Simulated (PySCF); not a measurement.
Compound: CH₁₂AlB₉ (charge -2).
Bonds: B1–B3, B1–B4, B1–B5, B1–Al7, B1–B10, B2–B3, B2–B6, B2–Al7, B2–B8, B2–B10, B3–B4, B3–B6, B3–Al7, B4–B5, B4–B6, B4–B9, B5–B8, B5–B9, B5–B10, B6–B8, B6–B9, Al7–B10, Al7–C17, B8–B9, B8–B10. Hydrogens: H11 on B1; H12 on B2; H13 on B3; H14 on B4; H15 on B5; H16 on B6; H21 on B8; H22 on B9; H23 on B10; H18, H19, H20 on C17.

The closed-shell ground state was solved at several levels (PySCF, density fitting, gas phase, non-relativistic). Geometry: PBE0-D3(BJ)/def2-SVP; no solvent, vibrations or thermal averaging. Whether so highly charged an anion holds all its electrons in the gas phase wasn't checked; a finite basis holds them in any case. The ion is multiply charged and computed without counter-ions or solvent. The HOMO energy is positive, so at this level the finite basis confines the outermost electrons. No diffuse functions stand in pcSseg-1 (pcSseg-2 on Al), which bears on an anion's orbital energies.

| level | basis functions | total energy (Eh) | HOMO (eV) | LUMO (eV) | gap (eV) |
| --- | --- | --- | --- | --- | --- |
| PBE/pcSseg-1 (pcSseg-2 on Al) | 273 | -510.9293 | 3.31 | 5.72 | 2.41 |
| PBE0/pcSseg-1 (pcSseg-2 on Al) | 273 | -511.0246 | 2.45 | 6.35 | 3.90 |

Question: Estimate the row for B3LYP/pcSseg-1 (pcSseg-2 on Al), a basis of 273 functions; the other rows only guide the guess.

Answer: Total energy -511.5093 Eh, HOMO 2.67 eV, LUMO 6.10 eV, gap 3.43 eV.

Question: Over all these levels, which gives the widest orbital gap and which the narrowest?

Answer: PBE0/pcSseg-1 (pcSseg-2 on Al) (global hybrid, 25 % exact exchange) has the widest, 3.90 eV, and PBE/pcSseg-1 (pcSseg-2 on Al) (GGA) the narrowest, 2.41 eV. From the narrowest to the widest the HOMO moves by -0.86 eV and the LUMO by +0.63 eV.

Question: In the pcSseg-1 (pcSseg-2 on Al) basis, how does the gap go with the fixed share of exact exchange?

Answer: PBE (0 %) 2.41 eV; B3LYP (20 %) 3.43 eV; PBE0 (25 %) 3.90 eV. Each rise in the share widens the gap here.

Wall-clock times with 23 atoms in the input: B3LYP/pcSseg-1 Al:pcSseg-2 NMR shielding, 75 s; PBE0/pcSseg-1 Al:pcSseg-2 NMR shielding, 1.7 min; PBE/pcSseg-1 Al:pcSseg-2 NMR shielding, 1.9 min. They ran on one thread of Arm Neoverse V1. Each time covers all that its run computed. The hosts were shared with other jobs.
